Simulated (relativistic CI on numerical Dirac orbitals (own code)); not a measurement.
Sensitivity of the levels of Ra²²⁺ to α and to the nuclear radius

Calculated at this level of theory: Dirac-Coulomb-Breit CI, separate exchange-only KLI orbitals for each configuration, derivatives by finite differences, unscaled Slater integrals, QED left out (own radial code, finite nucleus).

Configuration list (outside the closed core [Kr] 4d10 4f14): 5s2 5p4, 5s 5p5, 5s2 5p3 5d, 5p6, 5s 5p4 5d, 5s2 5p3 5f. Double excitations out of closed p, d and f shells are left out; levels of such configurations are missing from the list, as are those of other unlisted configurations, and high levels can miss mixing partners.

With x = (α/α₀)² − 1 an excitation energy changes as ω = ω₀ + qx; K = 2q/ω₀ is the relative enhancement. Terms are leading LS components, so labels can repeat. The field-shift factor is F = δν/δ⟨r²⟩ for the transition from the lowest level.

Lowest level 5s2 5p4 3P_2.

```
           Level  ω₀ (cm⁻¹)   q (cm⁻¹)       K  F (GHz/fm²)
    5s2 5p4 1S_0      46239       3072   0.133        -1.68
    5s2 5p4 3P_1     379317     529700    2.79         -197
    5s2 5p4 1D_2     400887     527900    2.63         -196
5s2 5p3 5d 3F°_2     723147      35310  0.0977         7.44
5s2 5p3 5d 5D°_1     734202      59070   0.161        -64.4
5s2 5p3 5d 3P°_0     736774      30780  0.0835         33.2
5s2 5p3 5d 3F°_3     740145      33500  0.0905         34.4
    5s 5p5 3P°_2     792288     250200   0.632         -528
5s2 5p3 5d 3F°_4     798470      97280   0.244         39.5
    5s2 5p4 3P_0     799455  1.057e+06    2.64         -404
5s2 5p3 5d 3D°_3     868142     114000   0.263         30.3
5s2 5p3 5d 3P°_1     873180     189000   0.433         -249
    5s 5p5 3P°_2     895253     477800    1.07        -1270
```

At this charge energies of transitions that change n are usually good to better than 1 %, and those within a shell (Δn = 0) to a few per cent.
